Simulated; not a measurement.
Nudged elastic band run: C$_{3}$H$_{4}$F$_{2}$N$_{2}$

The input (input.yaml):

```yaml
crystal:
  periodic: [false, false, false]
  atoms:
    - { symbol: "N", position_ang: [-0.340844, -1.521665, 0.425819] }
    - { symbol: C, position_ang: [-0.665397, -0.056024, 0.181997] }
    - { symbol: F, position_ang: [-1.884036, 0.271866, 0.750922] }
    - { symbol: C, position_ang: [-0.319388, 0.510262, -1.222831] }
    - { symbol: "N", position_ang: [0.831441, 1.145756, -0.967627] }
    - { symbol: C, position_ang: [0.661985, 0.814177, 0.584009] }
    - { symbol: F, position_ang: [1.68, 0.019531, 1.09756] }
    - { symbol: H, position_ang: [-0.278842, -1.967107, -0.533803] }
    - { symbol: H, position_ang: [0.684845, -1.4425, 0.727296] }
    - { symbol: H, position_ang: [-0.80694, 0.426023, -2.210311] }
    - { symbol: H, position_ang: [0.502575, 1.742581, 1.187568] }
basis:
  gaussian: { orbitals: STO-3G }
hamiltonian:
  xc: r2scan
neb:
  order_check: false
  images: 5
  f_tol: 0.05
  max_iterations: 39
  final_atoms:
    - { symbol: "N", position_ang: [-0.1676219, -1.58086366, -0.03363542] }
    - { symbol: C, position_ang: [-0.60268687, -0.11609698, 0.00346253] }
    - { symbol: F, position_ang: [-1.85987243, 0.02330301, 0.56536706] }
    - { symbol: C, position_ang: [-0.26185035, 0.65974463, -1.30581675] }
    - { symbol: "N", position_ang: [0.81525244, 1.35147067, -0.91839502] }
    - { symbol: C, position_ang: [0.64520365, 0.79772599, 0.56425305] }
    - { symbol: F, position_ang: [1.69915595, -0.0013595, 0.9921267] }
    - { symbol: H, position_ang: [-0.72647149, -1.99402296, 0.77410931] }
    - { symbol: H, position_ang: [0.80868354, -1.47716329, 0.40585375] }
    - { symbol: H, position_ang: [-0.70241603, 0.66238084, -2.3187773] }
    - { symbol: H, position_ang: [0.4180225, 1.61778125, 1.29205107] }
  initial_path:
    images:
      - { positions_ang: [[-0.340844, -1.521665, 0.425819], [-0.665397, -0.056024, 0.181997], [-1.884036, 0.271866, 0.750922], [-0.319388, 0.510262, -1.222831], [0.831441, 1.145756, -0.967627], [0.661985, 0.814177, 0.584009], [1.68, 0.019531, 1.09756], [-0.278842, -1.967107, -0.533803], [0.684845, -1.4425, 0.727296], [-0.80694, 0.426023, -2.210311], [0.502575, 1.742581, 1.187568]] }
      - { positions_ang: [[-0.27244216, -1.52318454, 0.36247762], [-0.61755315, -0.05602466, 0.16054186], [-1.85879727, 0.25375255, 0.66958904], [-0.26187744, 0.53848408, -1.22233087], [0.80258226, 1.20302109, -0.92339581], [0.65422445, 0.83046052, 0.58437013], [1.72410172, 0.09559671, 1.05961907], [-0.48828942, -2.01895243, -0.34612509], [0.71758205, -1.51460946, 0.64779336], [-0.77702908, 0.42237511, -2.1919223], [0.44289704, 1.71198102, 1.21998199]] }
      - { positions_ang: [[-0.20404031, -1.52470408, 0.29913624], [-0.56970929, -0.05602531, 0.13908672], [-1.83355854, 0.2356391, 0.58825608], [-0.20436688, 0.56670617, -1.22183074], [0.77372352, 1.26028618, -0.87916462], [0.6464639, 0.84674404, 0.58473125], [1.76820344, 0.17166242, 1.02167813], [-0.69773684, -2.07079787, -0.15844718], [0.7503191, -1.58671891, 0.56829072], [-0.74711816, 0.41872723, -2.17353359], [0.38321907, 1.68138103, 1.25239598]] }
      - { positions_ang: [[-0.13563847, -1.52622362, 0.23579485], [-0.52186544, -0.05602597, 0.11763159], [-1.80831981, 0.21752565, 0.50692312], [-0.14685633, 0.59492825, -1.2213306], [0.74486477, 1.31755128, -0.83493342], [0.63870335, 0.86302756, 0.58509238], [1.81230516, 0.24772813, 0.9837372], [-0.90718427, -2.1226433, 0.02923073], [0.78305615, -1.65882837, 0.48878807], [-0.71720723, 0.41507934, -2.15514489], [0.32354111, 1.65078105, 1.28480997]] }
      - { positions_ang: [[-0.14629961, -1.54443696, 0.14598476], [-0.54880592, -0.07604964, 0.07957524], [-1.82550402, 0.15278477, 0.52640444], [-0.18518767, 0.61653371, -1.24949265], [0.76832733, 1.32885774, -0.86275396], [0.64087012, 0.84126037, 0.57814594], [1.77458876, 0.16469892, 0.9865337], [-0.84694667, -2.07976986, 0.27752359], [0.79159861, -1.59827334, 0.4611433], [-0.71227683, 0.49751317, -2.20968902], [0.3550349, 1.63978111, 1.28722367]] }
      - { positions_ang: [[-0.15696076, -1.56265031, 0.05617467], [-0.57574639, -0.09607331, 0.04151889], [-1.84268822, 0.08804389, 0.54588575], [-0.22351901, 0.63813917, -1.2776547], [0.79178988, 1.3401642, -0.89057449], [0.64303688, 0.81949318, 0.5711995], [1.73687235, 0.08166971, 0.9893302], [-0.78670908, -2.03689641, 0.52581645], [0.80014108, -1.53771832, 0.43349852], [-0.70734643, 0.579947, -2.26423316], [0.3865287, 1.62878118, 1.28963737]] }
      - { positions_ang: [[-0.1676219, -1.58086366, -0.03363542], [-0.60268687, -0.11609698, 0.00346253], [-1.85987243, 0.02330301, 0.56536706], [-0.26185035, 0.65974463, -1.30581675], [0.81525244, 1.35147067, -0.91839502], [0.64520365, 0.79772599, 0.56425305], [1.69915595, -0.0013595, 0.9921267], [-0.72647149, -1.99402296, 0.77410931], [0.80868354, -1.47716329, 0.40585375], [-0.70241603, 0.66238084, -2.3187773], [0.4180225, 1.61778125, 1.29205107]] }
```

Run as:

```bash
$ dft run input.yaml --threads 1 --pin off --max-ram 2048MiB --backend cpu --events-out ev --progress --plain --runs-dir out
```

Output, in part (warnings, iteration lines, the closing report on the highest movable image, with atoms numbered from 0):

```
NEB end point (image 0): max|allowed force component| = 7.014e-3 eV/Å (the criterion of neb.relax_end_points is 1.000e-2)
NEB end point (image 6): max|allowed force component| = 9.443e-3 eV/Å (the criterion of neb.relax_end_points is 1.000e-2)
NEB iter   1: max|band force component| = 1.224e1 eV/Å  barrier→ = 2.0254 eV  barrier← = 1.9872 eV  Δτ_max = 0.1277 Å  (173 SCF iters)
NEB iter   2: max|band force component| = 2.667e0 eV/Å  barrier→ = 0.5963 eV  barrier← = 0.5580 eV  Δτ_max = 0.1524 Å  (147 SCF iters)
NEB iter   3: max|band force component| = 9.407e-1 eV/Å  barrier→ = 0.4068 eV  barrier← = 0.3685 eV  Δτ_max = 0.0910 Å  (140 SCF iters)
NEB iter   4: max|band force component| = 1.394e0 eV/Å  barrier→ = 0.4070 eV  barrier← = 0.3688 eV  Δτ_max = 0.0449 Å  (142 SCF iters)
NEB iter   5: max|band force component| = 6.495e-1 eV/Å  barrier→ = 0.3685 eV  barrier← = 0.3303 eV  Δτ_max = 0.0476 Å  (142 SCF iters)
NEB iter   6: max|band force component| = 3.415e-1 eV/Å  barrier→ = 0.3528 eV  barrier← = 0.3145 eV  CI = image 3  Δτ_max = 0.0479 Å  (145 SCF iters)
NEB iter   7: max|band force component| = 2.423e-1 eV/Å  barrier→ = 0.3553 eV  barrier← = 0.3170 eV  CI = image 3  Δτ_max = 0.0479 Å  (144 SCF iters)
NEB iter   8: max|band force component| = 9.890e-2 eV/Å  barrier→ = 0.3499 eV  barrier← = 0.3117 eV  CI = image 3  Δτ_max = 0.0953 Å  (143 SCF iters)
NEB iter   9: max|band force component| = 1.433e-1 eV/Å  barrier→ = 0.3464 eV  barrier← = 0.3081 eV  CI = image 3  Δτ_max = 0.0478 Å  (143 SCF iters)
NEB iter  10: max|band force component| = 1.083e-1 eV/Å  barrier→ = 0.3459 eV  barrier← = 0.3077 eV  CI = image 3  Δτ_max = 0.0478 Å  (137 SCF iters)
NEB iter  11: max|band force component| = 6.404e-2 eV/Å  barrier→ = 0.3456 eV  barrier← = 0.3074 eV  CI = image 3  Δτ_max = 0.0479 Å  (136 SCF iters)
NEB iter  12: max|band force component| = 3.756e-2 eV/Å  barrier→ = 0.3456 eV  barrier← = 0.3073 eV  CI = image 3  Δτ_max = 0.0000 Å  (263 SCF iters)
Total energy: -11426.66466355 eV, -419.9221811141 hartree
Atom 0 at    -0.159651    -1.457139     0.224706 Å, force     0.000312     0.003104     0.001228 eV/Å
Atom 1 at    -0.581581    -0.086412     0.111809 Å, force     0.007079    -0.022169    -0.005676 eV/Å
Atom 2 at    -1.834867     0.167265     0.679874 Å, force     0.001483     0.007896    -0.000695 eV/Å
Atom 3 at    -0.282945     0.614729    -1.258958 Å, force     0.006116     0.001061    -0.005470 eV/Å
Atom 4 at     0.834132     1.285388    -0.960242 Å, force    -0.000124    -0.010285    -0.001819 eV/Å
Atom 5 at     0.689778     0.842156     0.567017 Å, force    -0.004269     0.021503     0.007037 eV/Å
Atom 6 at     1.767631     0.156318     1.092671 Å, force    -0.002201    -0.000760    -0.006568 eV/Å
Atom 7 at    -0.696463    -2.241036    -0.169284 Å, force    -0.001036     0.000616    -0.000181 eV/Å
Atom 8 at     0.682327    -1.645994     0.790011 Å, force    -0.000872    -0.003445     0.000531 eV/Å
Atom 9 at    -0.763366     0.580305    -2.253077 Å, force    -0.005057     0.003030     0.003641 eV/Å
Atom 10 at     0.410405     1.727320     1.196072 Å, force    -0.001429    -0.000550     0.007972 eV/Å
Dipole moment:    -0.189467    -0.344582     0.125032 e Å
```

The run converged. Beside the main top the profile has a ripple of under 15 meV (maxima at images 3, 5), which may be a very shallow well or noise. A vibrational analysis at the climbing image gives one clearly imaginary mode, 633i cm⁻¹: a first-order saddle point. Limits of this set-up: minimal basis.

Final band (atoms are numbered from 1 in the order of the input):

```tsv
image	path coordinate (Å)	energy (eV)	height of N1 over the plane of its neighbours (Å)
0	0.00	0.00	0.50
1	0.32	0.02	0.47
2	0.65	0.16	0.31
3	0.97	0.35	-0.03
4	1.56	0.07	-0.49
5	2.15	0.07	-0.51
6	2.74	0.04	-0.54
```

Run time: 9.1 min on 1 thread of Intel(R) Xeon(R) Processor @ 2.50GHz (Skylake/Cascade Lake) (shared host), peak memory 0.14 GiB.
